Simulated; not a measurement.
Reaction (atomization): `CC1SB1F` → B• + 2 C• + F• + 4 H• + S•

Gas-phase electronic energies from the program, PBE0-D4/def2-TZVP geometries. CCSD(T)/CBS adds triple-zeta CCSD(T) − MP2 to the extrapolated MP2 energy (def2 sets, frozen cores). This one scheme is used for every species, atoms too. Functionals use def2-TZVPP. B3LYP here is the variant with VWN-RPA as its local correlation; programs differ in this. HSE06 is defined as in plane-wave codes. Open shells (•) are unrestricted, without spin–orbit coupling. Spin–orbit coupling would lower the free atoms: a little for B, C, F, S.

| level | ΔE (kJ/mol) | difference from CCSD(T)/CBS |
| --- | --- | --- |
| LDA (SPW92) | 4246.7 | 591.2 |
| PBE-D4 | 3788.2 | 132.7 |
| revPBE-D4 | 3687.8 | 32.3 |
| BLYP-D4 | 3666.6 | 11.1 |
| r2SCAN-D4 | 3707.6 | 52.1 |
| B97M-V | 3709.8 | 54.3 |
| PBE0-D4 | 3712.2 | 56.7 |
| B3LYP-D4 | 3664.4 | 8.9 |
| r2SCANh-D4 | 3681.7 | 26.2 |
| r2SCAN0-D4 | 3644.6 | -10.9 |
| HSE06-D4 | 3715.3 | 59.8 |
| BHLYP-D4 | 3549.0 | -106.5 |
| CAM-B3LYP-D4 | 3676.5 | 21.0 |
| ωB97X-V | 3675.5 | 20.0 |
| B2PLYP | 3635.9 | -19.6 |
| PBE | 3770.4 | 114.9 |
| revPBE | 3630.6 | -24.9 |
| BLYP | 3626.6 | -28.9 |
| r2SCAN | 3703.3 | 47.8 |
| PBE0 | 3697.2 | 41.7 |
| B3LYP | 3635.5 | -20.0 |
| r2SCANh | 3677.2 | 21.7 |
| r2SCAN0 | 3639.6 | -15.9 |
| HSE06 | 3701.4 | 45.9 |
| BHLYP | 3527.6 | -127.9 |
| CAM-B3LYP | 3661.4 | 5.9 |
| LC-ωPBE | 3674.1 | 18.6 |
| HF/def2-SVP | 2758.7 | -896.8 |
| MP2/def2-SVP | 3587.3 | -68.2 |
| CCSD/def2-SVP | 3457.5 | -198.0 |
| CCSD(T)/def2-SVP | 3503.5 | -152.0 |
| HF/def2-TZVPP | 2714.8 | -940.7 |
| MP2/def2-TZVPP | 3670.4 | 14.9 |
| SCS-MP2/def2-TZVPP | 3616.4 | -39.1 |
| CCSD/def2-TZVPP | 3501.8 | -153.7 |
| CCSD(T)/def2-TZVPP | 3566.7 | -88.8 |
| MP2/def2-QZVPP | 3722.4 | 66.9 |
| HF/CBS(def2) | 2718.4 | -937.1 |
| MP2/CBS(def2) | 3759.2 | 103.7 |
| CCSD/CBS(def2) | 3590.6 | -64.9 |
| CCSD(T)/CBS | 3655.5 | 0 |

Largest T1 diagnostic among the species: 0.014.

At CCSD(T), def2-SVP lies −152.0 kJ/mol from the extrapolated value and def2-TZVPP −88.8 kJ/mol: correlation converges slowly with the basis, and small sets miss more of it in the bonded molecule than in its fragments. The D4 term adds +28.9 kJ/mol with B3LYP and +15.0 kJ/mol with PBE0; it sums over pairs of atoms, weighted by their polarisabilities, and B3LYP, whose exchange is more repulsive, gets the larger term.

For atomizations the MP2-based limit and the directly extrapolated one differ by several kJ/mol either way, and by 10 to 25 for some Ge, Se and Sn compounds, so smaller differences from it don't rank the levels.

Wall times of runs on species here (9 atoms): revPBE-D4/def2-TZVPP single point, 2.9 s; PBE-D4/def2-TZVPP single point, 3.7 s; CCSD(T)/def2-SVP single point, 6 s; r2SCAN0-D4/def2-TZVPP single point, 7.5 s; MP2/def2-QZVPP single point, 29 s; PBE0-D4/def2-TZVP vibrational analysis, 3.2 min. They ran on 2 threads of Arm Neoverse V1. The hosts were shared with other jobs. The program was a development build.
